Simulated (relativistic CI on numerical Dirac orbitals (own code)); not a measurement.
What each ingredient does to the levels of Rf29+

Base calculation: Dirac-Coulomb-Breit CI, orbitals from a KLI potential per configuration, a model potential for QED, unscaled Slater integrals.

Configurations in the expansion (outside the closed core [Kr] 4d10): 4f14.5s2.5p6.5d7, 4f14.5s2.5p6.5d6.5f, 4f14.5s2.5p5.5d8, 4f14.5s2.5p6.5d6.6s, 4f14.5s2.5p6.5d6.5g, 4f14.5s2.5p5.5d7.5f, 4f14.5s.5p6.5d8, 4f14.5s2.5p6.5d6.6p, 4f14.5s2.5p6.5d5.5f.6s, 4f14.5s2.5p5.5d7.5g, 4f14.5s.5p6.5d7.5f, 4f14.5s2.5p6.5d5.6s.6p, 4f14.5s2.5p6.5d6.6d, 4f14.5s2.5p5.5d7.6s, 4f14.5s2.5p6.5d6.7s, 4f14.5s.5p6.5d7.6s, 4f13.5s2.5p6.5d8, 4f14.5s2.5p6.5d5.6s2, 4f14.5s2.5p6.5d4.5f.6s2, 4f14.5s2.5p6.5d4.5g.6s2, 4f14.5s2.5p5.5d5.5f.6s2, 4f14.5p6.5d9, 4f14.5p5.5d10, 4f14.5p5.5d9.5f. Double excitations out of closed p, d and f shells are left out; levels of such configurations are missing from the list, as are those of other unlisted configurations, and high levels can miss mixing partners. These lack a partner that the ground configuration has and come out too high: 4f14.5s2.5p5.5d7.5g, 4f14.5s2.5p5.5d7.6s, 4f13.5s2.5p6.5d8.

The lowest level and the first level of each name with at least 55 % of one term (blank where a level has no safe partner in the second run):

```json
{"Level": "4f14.5s2.5p6.5d7 4F_9/2", "Base (cm⁻¹)": "0", "Shift (cm⁻¹)": "0"}
{"Level": "4f14.5s2.5p6.5d7 4F_7/2", "Base (cm⁻¹)": "180299", "Shift (cm⁻¹)": "-41"}
{"Level": "4f14.5s2.5p6.5d7 4P_5/2", "Base (cm⁻¹)": "206905", "Shift (cm⁻¹)": "-46"}
{"Level": "4f14.5s2.5p6.5d7 2H_11/2", "Base (cm⁻¹)": "216561", "Shift (cm⁻¹)": "-47"}
{"Level": "4f14.5s2.5p6.5d7 2F_7/2", "Base (cm⁻¹)": "232320", "Shift (cm⁻¹)": "-48"}
{"Level": "4f14.5s2.5p6.5d7 2F_5/2", "Base (cm⁻¹)": "240635", "Shift (cm⁻¹)": "-49"}
{"Level": "4f14.5s2.5p6.5d7 2D_3/2", "Base (cm⁻¹)": "287827", "Shift (cm⁻¹)": "-53"}
{"Level": "4f14.5s2.5p6.5d7 4F_5/2", "Base (cm⁻¹)": "379771", "Shift (cm⁻¹)": "-83"}
{"Level": "4f14.5s2.5p6.5d7 2H_9/2", "Base (cm⁻¹)": "400963", "Shift (cm⁻¹)": "-87"}
{"Level": "4f14.5s2.5p5.5d8 4G°_11/2", "Base (cm⁻¹)": "1312631", "Shift (cm⁻¹)": "-1397"}
```

At this charge energies of transitions that change n are usually good to better than 1 %, and those within a shell (Δn = 0) to a few per cent. Terms inside the open d or f shell come out 10 to 20 % too wide with unscaled integrals.

Problem. One thing was changed in a second run, which moved the levels as shown. Which?
A. configuration mixing switched off
B. QED terms removed
C. Breit term removed
D. one mean potential for all configurations
E. valence Slater integrals scaled by 0.9

Solution. D. One mean potential for all configurations. One potential for all configurations removes the relaxation of the orbitals, which moves whole configurations and changes the integrals a little.

LS names give the leading component of a level, which can be under half, so a name can repeat, a term be missing and a line seem to break the LS rules.

Run times: of two timed runs behind this, the shorter needed 9.4 s of wall time and the longer 11 s, on one thread of AMD EPYC 7B13 (Zen 3). The hosts were shared with other jobs.
